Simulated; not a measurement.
Reactions of CH10N2Si2, SMILES `C[SiH](N)[SiH2]N`.

Isolated molecules relaxed with PBE0-D4/def2-TZVP; ΔE leaves out vibrations. CCSD(T)/CBS is the MP2 limit (def2-TZVPP, def2-QZVPP) plus CCSD(T) − MP2 in def2-TZVPP, frozen cores. This one scheme is used for every species. Functionals use def2-TZVPP. def2 core potentials past Kr. For Ga, Ge, In, Se, Te outer-core shells are correlated without core-valence functions, which leaves a few kJ/mol of doubt a bond. Scalar relativity is left out up to krypton. Each species was taken in one conformer, which may not be the lowest. Close contacts that the SMILES don't draw, and that count in the energies: Cl···B 2.28 Å in `B[SiH2][SiH2]Cl`; In···N 2.39 Å in `N[SiH2][NH][InH2]`.

```json
{"reaction": "`C[SiH](N)[SiH2]N` + `BN(C)[SiH2]Cl` → `BN(CC)[SiH2]Cl` + `N[SiH2][SiH2]N`", "r2SCAN-D4 (kcal/mol)": "9.7", "PBE-D4 (kcal/mol)": "9.4", "CCSD(T)/CBS(def2) (kcal/mol)": "8.9"}
{"reaction": "`C[SiH](N)[SiH2]N` + H₂Te → `C[SiH](N)[TeH]` + `N[SiH3]`", "r2SCAN-D4 (kcal/mol)": "-17.7", "PBE-D4 (kcal/mol)": "-15.7", "CCSD(T)/CBS(def2) (kcal/mol)": "-19.3"}
{"reaction": "`C[SiH](N)[SiH2]N` + `N[SiH](O)F` → `N[SiH2]O[SiH](N)F` + `C[SiH2]N`", "r2SCAN-D4 (kcal/mol)": "-31.7", "PBE-D4 (kcal/mol)": "-26.7", "CCSD(T)/CBS(def2) (kcal/mol)": "-33.1"}
{"reaction": "`C[SiH](N)[SiH2]N` + `C=[Se]` → `N[SiH2]C=[Se]` + `C[SiH2]N`", "r2SCAN-D4 (kcal/mol)": "-4.8", "PBE-D4 (kcal/mol)": "-2.5", "CCSD(T)/CBS(def2) (kcal/mol)": "-5.2"}
{"reaction": "`C[SiH](N)[SiH2]N` + `B[SiH2][SiH2]Cl` → `B[SiH2][SiH](C)N` + `N[SiH2][SiH2]Cl`", "r2SCAN-D4 (kcal/mol)": "-2.7", "PBE-D4 (kcal/mol)": "-0.6", "CCSD(T)/CBS(def2) (kcal/mol)": "-2.6"}
{"reaction": "`C[SiH](N)[SiH2]N` + `[NH2][InH2]` → `N[SiH2][NH][InH2]` + `C[SiH2]N`", "r2SCAN-D4 (kcal/mol)": "-24.1", "PBE-D4 (kcal/mol)": "-19.0", "CCSD(T)/CBS(def2) (kcal/mol)": "-27.0"}
{"reaction": "`C[SiH](N)[SiH2]N` + `OCO` → `N[SiH2]OCO` + `C[SiH2]N`", "r2SCAN-D4 (kcal/mol)": "-26.1", "PBE-D4 (kcal/mol)": "-21.1", "CCSD(T)/CBS(def2) (kcal/mol)": "-27.2"}
{"reaction": "`C[SiH](N)[SiH2]N` + `FC(F)(F)[SeH]` → `C[Se]C(F)(F)F` + `N[SiH2][SiH2]N`", "r2SCAN-D4 (kcal/mol)": "9.4", "PBE-D4 (kcal/mol)": "8.9", "CCSD(T)/CBS(def2) (kcal/mol)": "8.6"}
{"reaction": "`C[SiH](N)[SiH2]N` + `[NH2][GeH2][OH]` → `N[SiH2][O][GeH2][NH2]` + `C[SiH2]N`", "r2SCAN-D4 (kcal/mol)": "-33.4", "PBE-D4 (kcal/mol)": "-28.3", "CCSD(T)/CBS(def2) (kcal/mol)": "-34.5"}
{"reaction": "`C[SiH](N)[SiH2]N` + `[GaH3]` → `C[SiH](N)[GaH2]` + `N[SiH3]`", "r2SCAN-D4 (kcal/mol)": "-3.4", "PBE-D4 (kcal/mol)": "-3.1", "CCSD(T)/CBS(def2) (kcal/mol)": "-4.6"}
```

Largest T1 diagnostic: 0.016, for `[NH2][InH2]`.

Wall times of runs on species here (3 to 15 atoms): PBE-D4/def2-TZVPP single point (25 runs), 0.3 to 4.5 s each on 2 to 4 threads, plus one NVIDIA H100 GPU for 4 of the runs; r2SCAN-D4/def2-TZVPP single point (25 runs), 0.6 to 9 s each on 2 to 4 threads, plus one NVIDIA H100 GPU for 4 of the runs; PBE0-D4/def2-TZVP relaxation (25 runs), 1.4 s to 1.9 min each on 2 to 4 threads, plus one NVIDIA H100 GPU for 4 of the runs; PBE0-D4/def2-TZVP vibrational analysis (16 runs), 1.5 s to 4.5 min each on 2 to 4 threads. They ran on various AMD EPYC, Arm Neoverse and Intel Xeon processors (where recorded). Some hosts and some GPUs were shared, and the program was a development build.
